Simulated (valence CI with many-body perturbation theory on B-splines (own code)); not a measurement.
Cf XCII: E2, M1 decay

Level of theory: configuration interaction combined with many-body perturbation theory (CI+MBPT): five valence electrons over a frozen Dirac-Fock core [He], radial functions for each j: 9 s, 9 p, 8 d, 6 f, 3 g, 1 h, with the one-electron correlation potential Σ1 (screened to all orders), the two-electron term Σ2, the three-electron term Σ3, Breit, model QED; selected single and double excitations, second order for the rest (own B-spline code, finite nucleus).

The last digits are not significant, and no measured levels were compared; by estimate large intervals hold to a few tenths of a per cent, small ones and those within an open d or f shell to about a per cent. Among the levels kept, up to 1500 cm⁻¹ of a level comes from second order outside the variational space, and about a tenth of that is noise between levels of different J, which matters for small intervals.

Lines 1 to 50 of 79 in falling wavelength, among levels below 23440 eV, chosen from the decays that carry over 1 % of a level's rate. Wavelengths and rates use the calculated energies. Electric multipoles are in the length gauge, E1 and E2 with the static RPA response of the core. S is in atomic units (e²a₀⁴ for E2 and M2, e²a₀⁶ for E3), for M1 in squared Bohr magnetons. Weak lines are less certain than strong ones. Lines between different terms over intervals too small for the method are left out, as are lines whose strength nearly cancels. The highest levels of a list are the least certain.

Levels are named by their leading jj configuration (3d3/2^4 stands for four electrons in 3d with j = 3/2), which in mixed levels can hold well under half, so a name can repeat and another be missing. Letters in brackets count levels of one name in rising energy.

```
λ vac (Å)                               Upper                       Lower  Type   A (s⁻¹)  S (a.u.)
    2.286          (2s^2 2p1/2 2p3/2^2) J=3/2  (2s^2 2p1/2^2 2p3/2) J=3/2    M1  1.34e+12  2.38e+00
    2.283      (2s 2p1/2^2 2p3/2 3p3/2) J=7/2  (2s^2 2p1/2^2 3d5/2) J=5/2    M1  3.75e+11  1.32e+00
    2.278          (2s^2 2p1/2 2p3/2^2) J=5/2  (2s^2 2p1/2^2 2p3/2) J=3/2    M1  2.21e+11  5.82e-01
    2.278          (2s^2 2p1/2 2p3/2^2) J=5/2  (2s^2 2p1/2^2 2p3/2) J=3/2    E2  2.94e+10  9.66e-06
    2.277  (2s^2 2p1/2 2p3/2 3p3/2) J=5/2 [a]  (2s^2 2p1/2^2 3p3/2) J=3/2    M1  8.50e+11  2.23e+00
    2.275                (2s^2 2p3/2^3) J=3/2  (2s^2 2p1/2 2p3/2^2) J=1/2    M1  3.37e+11  5.88e-01
    2.275  (2s^2 2p1/2 2p3/2 3p3/2) J=1/2 [a]  (2s^2 2p1/2^2 3p3/2) J=3/2    M1  6.46e+11  5.64e-01
    2.272      (2s^2 2p1/2 2p3/2 3p1/2) J=1/2  (2s^2 2p1/2^2 3p1/2) J=1/2    M1  9.08e+11  7.90e-01
    2.270  (2s^2 2p1/2 2p3/2 3p1/2) J=3/2 [a]  (2s^2 2p1/2^2 3p1/2) J=1/2    M1  6.39e+11  1.11e+00
    2.257  (2s^2 2p1/2 2p3/2 3p3/2) J=3/2 [b]  (2s^2 2p1/2^2 3p3/2) J=3/2    M1  5.24e+11  8.93e-01
    2.242          (2s^2 2p1/2 2p3/2^2) J=1/2  (2s^2 2p1/2^2 2p3/2) J=3/2    M1  6.96e+11  5.81e-01
    2.242          (2s^2 2p1/2 2p3/2^2) J=1/2  (2s^2 2p1/2^2 2p3/2) J=3/2    E2  2.28e+10  2.30e-06
    2.239                (2s^2 2p3/2^3) J=3/2  (2s^2 2p1/2 2p3/2^2) J=5/2    M1  3.53e+11  5.88e-01
    2.239                (2s^2 2p3/2^3) J=3/2  (2s^2 2p1/2 2p3/2^2) J=5/2    E2  4.82e+10  9.69e-06
    2.234  (2s^2 2p1/2 2p3/2 3p1/2) J=3/2 [b]  (2s^2 2p1/2^2 3p1/2) J=1/2    M1  2.73e+11  4.52e-01
    2.232                (2s^2 2p3/2^3) J=3/2  (2s^2 2p1/2 2p3/2^2) J=3/2    M1  1.40e+12  2.30e+00
   0.8126      (2s^2 2p1/2 2p3/2 3p1/2) J=1/2  (2s^2 2p1/2 2p3/2^2) J=1/2    M1  3.86e+11  1.54e-02
   0.8124  (2s^2 2p1/2 2p3/2 3p1/2) J=3/2 [a]  (2s^2 2p1/2 2p3/2^2) J=1/2    E2  1.29e+12  1.63e-06
   0.8124  (2s^2 2p1/2 2p3/2 3p1/2) J=3/2 [a]  (2s^2 2p1/2 2p3/2^2) J=1/2    M1  2.11e+11  1.68e-02
   0.8119      (2s^2 2p1/2 2p3/2 3p1/2) J=5/2  (2s^2 2p1/2 2p3/2^2) J=1/2    E2  2.81e+12  5.32e-06
   0.8087          (2s^2 2p1/2^2 3p1/2) J=1/2  (2s^2 2p1/2^2 2p3/2) J=3/2    E2  1.44e+13  8.90e-06
   0.8087          (2s^2 2p1/2^2 3p1/2) J=1/2  (2s^2 2p1/2^2 2p3/2) J=3/2    M1  1.17e+12  4.57e-02
   0.8080      (2s^2 2p1/2 2p3/2 3p1/2) J=1/2  (2s^2 2p1/2 2p3/2^2) J=5/2    E2  2.93e+12  1.80e-06
   0.8077  (2s^2 2p1/2 2p3/2 3p1/2) J=3/2 [a]  (2s^2 2p1/2 2p3/2^2) J=5/2    M1  7.38e+11  5.77e-02
   0.8077  (2s^2 2p1/2 2p3/2 3p1/2) J=3/2 [a]  (2s^2 2p1/2 2p3/2^2) J=5/2    E2  2.37e+11  2.91e-07
   0.8076  (2s^2 2p1/2 2p3/2 3p1/2) J=3/2 [b]  (2s^2 2p1/2 2p3/2^2) J=1/2    E2  1.52e+12  1.87e-06
   0.8072      (2s^2 2p1/2 2p3/2 3p1/2) J=5/2  (2s^2 2p1/2 2p3/2^2) J=5/2    E2  8.13e+12  1.49e-05
   0.8072      (2s^2 2p1/2 2p3/2 3p1/2) J=5/2  (2s^2 2p1/2 2p3/2^2) J=5/2    M1  5.54e+11  6.48e-02
   0.8070      (2s^2 2p1/2 2p3/2 3p1/2) J=1/2  (2s^2 2p1/2 2p3/2^2) J=3/2    E2  4.40e+12  2.69e-06
   0.8070      (2s^2 2p1/2 2p3/2 3p1/2) J=1/2  (2s^2 2p1/2 2p3/2^2) J=3/2    M1  9.91e+11  3.86e-02
   0.8067  (2s^2 2p1/2 2p3/2 3p1/2) J=3/2 [a]  (2s^2 2p1/2 2p3/2^2) J=3/2    E2  8.40e+12  1.02e-05
   0.8062      (2s^2 2p1/2 2p3/2 3p1/2) J=5/2  (2s^2 2p1/2 2p3/2^2) J=3/2    E2  2.04e+12  3.72e-06
   0.8030  (2s^2 2p1/2 2p3/2 3p1/2) J=3/2 [b]  (2s^2 2p1/2 2p3/2^2) J=5/2    E2  7.93e+12  9.46e-06
   0.8021  (2s^2 2p1/2 2p3/2 3p1/2) J=3/2 [b]  (2s^2 2p1/2 2p3/2^2) J=3/2    E2  9.28e+11  1.10e-06
   0.8021  (2s^2 2p1/2 2p3/2 3p1/2) J=3/2 [b]  (2s^2 2p1/2 2p3/2^2) J=3/2    M1  5.46e+11  4.18e-02
   0.7409      (2s 2p1/2^2 2p3/2 3p3/2) J=7/2  (2s 2p1/2^2 2p3/2^2) J=3/2    E2  3.01e+11  4.80e-07
   0.7337      (2s 2p1/2^2 2p3/2 3p3/2) J=7/2  (2s 2p1/2^2 2p3/2^2) J=5/2    E2  2.88e+12  4.37e-06
   0.7331  (2s^2 2p1/2 2p3/2 3p3/2) J=3/2 [b]  (2s^2 2p1/2 2p3/2^2) J=1/2    E2  3.03e+12  2.29e-06
   0.7328  (2s^2 2p1/2 2p3/2 3p3/2) J=5/2 [b]  (2s^2 2p1/2 2p3/2^2) J=1/2    E2  3.12e+12  3.53e-06
   0.7324  (2s^2 2p1/2 2p3/2 3d5/2) J=7/2 [a]  (2s 2p1/2^2 2p3/2^2) J=5/2    E2  2.61e+12  3.93e-06
   0.7323  (2s 2p1/2^2 2p3/2 3p3/2) J=1/2 [b]  (2s 2p1/2^2 2p3/2^2) J=3/2    E2  9.55e+12  3.59e-06
   0.7316          (2s^2 2p1/2^2 3p3/2) J=3/2  (2s^2 2p1/2^2 2p3/2) J=3/2    E2  7.81e+12  5.85e-06
   0.7315  (2s^2 2p1/2 2p3/2 3p3/2) J=5/2 [a]  (2s^2 2p1/2 2p3/2^2) J=5/2    E2  1.24e+12  1.39e-06
   0.7313  (2s^2 2p1/2 2p3/2 3p3/2) J=1/2 [a]  (2s^2 2p1/2 2p3/2^2) J=5/2    E2  1.69e+12  6.29e-07
   0.7311  (2s^2 2p1/2 2p3/2 3p3/2) J=3/2 [a]  (2s^2 2p1/2 2p3/2^2) J=5/2    E2  4.19e+12  3.12e-06
   0.7309      (2s^2 2p1/2 2p3/2 3p3/2) J=7/2  (2s^2 2p1/2 2p3/2^2) J=5/2    E2  5.61e+12  8.37e-06
   0.7306  (2s^2 2p1/2 2p3/2 3p3/2) J=5/2 [a]  (2s^2 2p1/2 2p3/2^2) J=3/2    E2  4.96e+12  5.53e-06
   0.7304  (2s^2 2p1/2 2p3/2 3p3/2) J=1/2 [a]  (2s^2 2p1/2 2p3/2^2) J=3/2    E2  4.66e+12  1.73e-06
   0.7303  (2s^2 2p1/2 2p3/2 3p3/2) J=3/2 [a]  (2s^2 2p1/2 2p3/2^2) J=3/2    E2  1.84e+12  1.36e-06
   0.7301      (2s^2 2p1/2 2p3/2 3p3/2) J=7/2  (2s^2 2p1/2 2p3/2^2) J=3/2    E2  6.31e+11  9.35e-07
```

Time and hardware: the run behind this took 2.4 min of wall time on one thread of Arm Neoverse V2. The host was shared with other jobs, which can slow a run.
